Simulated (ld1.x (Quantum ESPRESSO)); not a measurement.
# LDA (PZ) TM dataset for rhenium, scalar-relativistic all-electron reference.

Input for ld1.x (Quantum ESPRESSO) 7.5:

```
&input
   title='Re', zed=75., rel=1, dft='PZ', iswitch=3,
   config='[Xe] 4f14 5d5 6s2 6p0',
   nld=3, rlderiv=1.75, eminld=-8.0, emaxld=5.0, deld=0.04
 /
 &inputp
   pseudotype=2, tm=.true., lloc=0,
   nlcc=.false.,
   file_pseudopw='Re.UPF', file_wfcaegen='ae.wfc', file_wfcncgen='nc.wfc', file_beta='beta', file_chi='chi'
 /
3
5P  2  1   6.00   0.00  1.60  1.60  0.0
5D  3  2   5.00   0.00  0.65  0.65  0.0
5S  1  0   2.00   0.00  1.15  1.15  0.0
 &test
   configts(1)='5s2 5p6 5d5 6s2 6p0'
 /
```

Command:

```bash
ld1.x < Re.in > Re.out
```

Resulting log (shortened: banner, matrices, multipoles, cross overlaps and the repeated all-electron block are left out):

```
[... start of the log left out ...]
     ------------------------ End of All-electron run ------------------------

     --------------------- Generating NC pseudopotential ---------------------

      Generating local pot.: lloc=0, matching radius rcloc =   1.1500

      Wfc   5P  rcut= 1.580  Using Troullier-Martins method

      Wfc   5D  rcut= 0.642  Using Troullier-Martins method

       Warning: n=3, l=2 expected 0 nodes, found 2
       Setting wfc to zero for this iteration
       (This warning will only be printed once per wavefunction)

     ------------------- End of pseudopotential generation -------------------

     Computing logarithmic derivative in   1.75731

       Warning: n=2, l=0 expected 1 nodes, found 0
       Setting wfc to zero for this iteration
       (This warning will only be printed once per wavefunction)

       Warning: n=1, l=0 expected 0 nodes, found 1
       Setting wfc to zero for this iteration
       (This warning will only be printed once per wavefunction)

       Warning: n=2, l=1 expected 0 nodes, found 1
       Setting wfc to zero for this iteration
       (This warning will only be printed once per wavefunction)

 %%%%%%%%%%%%%%%%%%%%%%%%%%%%%%%%%%%%%%%%%%%%%%%%%%%%%%%%%%%%%%%%%%%%%%%%%%%%%%
     Error in routine run_pseudo (1):
     Errors in PS-KS equation
 %%%%%%%%%%%%%%%%%%%%%%%%%%%%%%%%%%%%%%%%%%%%%%%%%%%%%%%%%%%%%%%%%%%%%%%%%%%%%%

     stopping ...
```

The run stopped because the pseudo-atom solver did not find the valence states with the expected number of nodes, which is the usual sign of a ghost state.

The run took about 1.6 s on one core of a shared server CPU.
